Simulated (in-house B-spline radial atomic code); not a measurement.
The outermost shell (largest non-relativistic mean radius) with and without relativity; Dirac values are averaged over j. Computed with a radial B-spline atomic code at the basis-set limit: non-relativistic Hartree-Fock and Dirac-Hartree-Fock, averages of the configuration (point nuclei without relativity, finite nuclei with it).

| ion | configuration | outermost shell | radius non-relativistic (bohr) | radius Dirac (bohr) | radius change (%) | level non-relativistic (eV) | level Dirac (eV) | spin-orbit splitting (eV) |
| --- | --- | --- | --- | --- | --- | --- | --- | --- |
| Ne | [He] 2s2 2p6 | 2p | 0.96527 | 0.96514 | -0.013322 | -23.141 | -23.124 | 0.12414 |
| Se | [Ar] 3d10 4s2 4p4 | 4p | 2.3089 | 2.3017 | -0.30853 | -10.681 | -10.653 | 0.41046 |
| Rh | [Kr] 4d8 5s1 | 5s | 3.7952 | 3.6068 | -4.9635 | -5.803 | -6.2079 | - |
| Ag | [Kr] 4d10 5s1 | ? | ? | ? | ? | ? | ? | ? |
| Sb | [Kr] 4d10 5s2 5p3 | 5p | 2.9519 | 2.9278 | -0.81579 | -8.143 | -8.1059 | 0.64319 |
| La | [Xe] 5d1 6s2 | 6s | 4.9312 | 4.7217 | -4.2492 | -4.637 | -4.8883 | - |
| Ra | [Rn] 7s2 | ? | ? | ? | ? | ? | ? | ? |
| Np | [Rn] 5f4 6d1 7s2 | 7s | 4.999 | 4.2722 | -14.539 | -4.583 | -5.6016 | - |
| Cf | [Rn] 5f10 7s2 | 7s | 5.0067 | 4.2373 | -15.367 | -4.508 | -5.4089 | - |
| Ds | [Rn] 5f14 6d9 7s1 | ? | ? | ? | ? | ? | ? | ? |
| Cn | [Rn] 5f14 6d10 7s2 | 7s | 3.6437 | 2.4988 | -31.421 | -6.481 | -12.276 | - |

(1) Fill in the row of Ag.

(2) Fill in the row of Ra.

(3) Fill in the row of Ds.

Results:

(1) outermost shell: 5s; radius non-relativistic (bohr): 3.6565; radius Dirac (bohr): 3.4512; radius change (%): -5.6152; level non-relativistic (eV): -5.986; level Dirac (eV): -6.4533.

(2) outermost shell: 7s; radius non-relativistic (bohr): 5.5739; radius Dirac (bohr): 5.0328; radius change (%): -9.707; level non-relativistic (eV): -4.048; level Dirac (eV): -4.5233.

(3) outermost shell: 7s; radius non-relativistic (bohr): 4.117; radius Dirac (bohr): 2.7152; radius change (%): -34.05; level non-relativistic (eV): -5.393; level Dirac (eV): -10.841.

Timing: 22 timed runs behind this needed 0.03 to 3.2 s of wall time each (median 0.54 s), on one thread (processor not recorded).
